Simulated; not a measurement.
**A barrier at the coupled-cluster level**

Start structure (C2H5AlF2, singlet), relaxed at PBE0-D4/def2-TZVP:

Al1  (-0.452, 1.431, 0.705)
C2  (0.526, -0.200, 0.335)
C3  (0.000, -1.046, -0.825)
H4  (-1.030, -1.369, -0.657)
F5  (-1.767, 1.881, -0.175)
F6  (-0.009, 2.444, 1.923)
H7  (1.573, 0.082, 0.165)
H8  (0.546, -0.784, 1.263)
H9  (0.008, -0.493, -1.766)
H10  (0.605, -1.946, -0.969)
(Å)

The step: C₂H₅AlF₂ ([CH3][CH2][Al]([F])[F]) → AlHF₂ ([F][AlH][F]) + C₂H₄ (C=C); bonds formed: Al1–H4; bonds broken: Al1–C2, C3–H4. Computed with an electronic-structure code (basis: def2-TZVPP and def2-QZVPP); correlated methods freeze the cores. Extrapolation: Hartree–Fock as exp(−7.88 √X), correlation as X^−2.97. Energies below are by CCSD(T) at an estimated basis limit (MP2 extrapolated from triple and quadruple zeta, plus CCSD(T) − MP2 in triple zeta).

Question: What are the electronic barrier and the energy of the step, from the start structure to the end structure? (An estimate is asked for; the value comes from the calculation.)

Answer: The calculation gives: Barrier 43.45 kcal/mol; step energy 20.98 kcal/mol (uphill); reverse barrier, their difference, 22.47 kcal/mol. Barrier and step energy count from the start structure, the reverse barrier from the end structure.

The saddle point: One imaginary mode of 693i cm⁻¹.
```
  pair  start (Å)  saddle (Å)  end (Å)
Al1–H4       3.17        1.66     1.57
Al1–C2       1.94        2.09     2.57
 C3–H4       1.09        1.73     2.90
```

Zero-point energy (harmonic, PBE0-D4): ZPE is 43.86 kcal/mol at the start and 41.21 kcal/mol at the saddle, so the barrier goes from 43.45 to 40.79 kcal/mol.

No T1 diagnostic of these runs exceeds 0.015. The end structure is not quite a true minimum (one mode of 32i cm⁻¹).

Such eliminations are a main way in which metal alkyl precursors decompose in metal-organic vapour deposition.

Labels in which every atom is bracketed show which atoms are joined, not bond orders.

For scale, one of the runs: CCSD(T)/def2-TZVPP, 236 basis functions, launched by `dft run in.yaml --threads 4 --pin off --events-out ev --progress --plain --max-ram 9574MiB`. Time: 2.1 min of wall clock on 4 CPU threads of an Arm Neoverse V1; the host was shared. Peak host memory: 4.5 GiB.
